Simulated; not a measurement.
Reactions of C$_{2}$H$_{10}$B$_{2}$Si, SMILES `CBB(C)[SiH3]`.

Computed with an electronic-structure code on PBE0-D4/def2-TZVP structures; ΔE is electronic, products minus reactants. CBS: MP2 limit from def2 TZ/QZ plus the TZ coupled-cluster correction, frozen cores. This one scheme is used for every species. Each species was taken in one conformer, which may not be the lowest.

(1) Order these by ΔE at CCSD(T)/CBS, lowest first. (Best estimate.)
A. `CBB(C)[SiH3]` + H₂S → `CB([SiH3])S` + `BC`
B. `CBB(C)[SiH3]` + H–F → `CBB(C)F` + SiH₄
C. `CBB(C)[SiH3]` + `[CH3][AlH2]` → `CB[CH2][AlH2]` + `CB[SiH3]`
D. `CBB(C)[SiH3]` + `OBOCF` → `FCOBO[SiH3]` + `CBBC`
E. `CBB(C)[SiH3]` + `CC(=O)O` → `CBOC(C)=O` + `CB[SiH3]`
F. `CBB(C)[SiH3]` + `[O]1[AlH][SiH2]1` → `[SiH3][SiH]1[O][AlH]1` + `CBBC`

Largest T1 diagnostic: 0.016, for `[SiH3][SiH]1[O][AlH]1`.

## Answers

(1) B (-1.46 eV), E (-1.18 eV), A (-1.05 eV), D (-0.96 eV), C (-0.41 eV), F (-0.12 eV).

Wall times of runs on species here: PBE0-D4/def2-TZVP vibrational analysis (15 runs), 1.2 s to 3 min each. They ran on 2 to 4 threads of various AMD EPYC, Arm Neoverse and Intel Xeon processors (where recorded). Some shared hosts; development build.
